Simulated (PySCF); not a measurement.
Compound: CH₈GeOSSi.
SMILES with atom numbers: `[CH3:1][S:2][GeH2:3][O:4][SiH3:5]` (hydrogens: H6, H7, H8 on C1; H9, H10 on Ge3; H11, H12, H13 on Si5)

Structure used (GFN2-xTB), in Å, numbered top down from 1:
```xyz
13
CH8GeOSSi angstrom
C      2.0143    0.9081    0.0184
S      1.3651    0.4248    1.6586
Ge     0.1344   -1.2955    1.0532
O     -0.9401   -0.7917   -0.2247
Si    -2.0857    0.2735   -0.6759
H      2.6053    1.8033    0.1788
H      1.1893    1.1189   -0.6561
H      2.6411    0.1148   -0.3790
H      0.8925   -2.4018    0.3533
H     -0.7001   -1.7898    2.2104
H     -3.3479   -0.1243   -0.0562
H     -1.7066    1.6239   -0.2483
H     -2.0660    0.1364   -2.1289
```

PySCF, density fitting, gas phase, GFN2-xTB geometry. The standard run uses grid level 2 after a coarse-grid start, the def2-universal JK fitting basis (with tight functions added where the orbital basis needs them), an energy threshold of 1e-9 Eh and DIIS. The changed runs have no coarse-grid stage.

Q: Standard PBE0/pcSseg-1: E = -2881.975918 Eh, HOMO -7.098 eV, LUMO 0.013 eV, dipole 0.756 D, 11 cycles (coarse-grid cycles included). What changes at PBE0/pcSseg-1 with: fitting basis def2-universal-jkfit?

A: E = -2881.975955 Eh (-0.037 mEh), HOMO -7.098 eV (0.000), LUMO 0.013 eV (0.000), dipole 0.756 D (0.000), 11 SCF cycles. Of the changed settings only the fitting basis enters the energy expression; the total energy moves by 0.02 kcal/mol.

The cycles:
```
cycle   1  E = -2881.8144831806  dE = -3.177e-01  |g| = 1.181e+00  |ddm| = 3.355e+00
cycle   2  E = -2881.4837317789  dE =  3.308e-01  |g| = 1.747e+00  |ddm| = 1.891e+00
cycle   3  E = -2881.9594788276  dE = -4.757e-01  |g| = 3.010e-01  |ddm| = 1.461e+00
cycle   4  E = -2881.9750647602  dE = -1.559e-02  |g| = 8.356e-02  |ddm| = 2.661e-01
cycle   5  E = -2881.9759083113  dE = -8.436e-04  |g| = 1.380e-02  |ddm| = 7.373e-02
cycle   6  E = -2881.9759526744  dE = -4.436e-05  |g| = 2.730e-03  |ddm| = 1.900e-02
cycle   7  E = -2881.9759546636  dE = -1.989e-06  |g| = 6.727e-04  |ddm| = 3.974e-03
cycle   8  E = -2881.9759547848  dE = -1.212e-07  |g| = 2.049e-04  |ddm| = 8.481e-04
cycle   9  E = -2881.9759547948  dE = -1.000e-08  |g| = 6.552e-05  |ddm| = 2.110e-04
cycle  10  E = -2881.9759547960  dE = -1.203e-09  |g| = 1.218e-05  |ddm| = 8.406e-05
cycle  11  E = -2881.9759547960  dE = -2.547e-11  |g| = 3.742e-06  |ddm| = 1.638e-05
```

Time and hardware: of two timed runs behind this (PBE0/pcSseg-1 NMR shielding; inputs of 13 atoms), the shorter took 55 s of wall time and the longer 65 s, on one thread of Intel Xeon at 2.5 GHz. The hosts were shared with other jobs, which can slow a run.
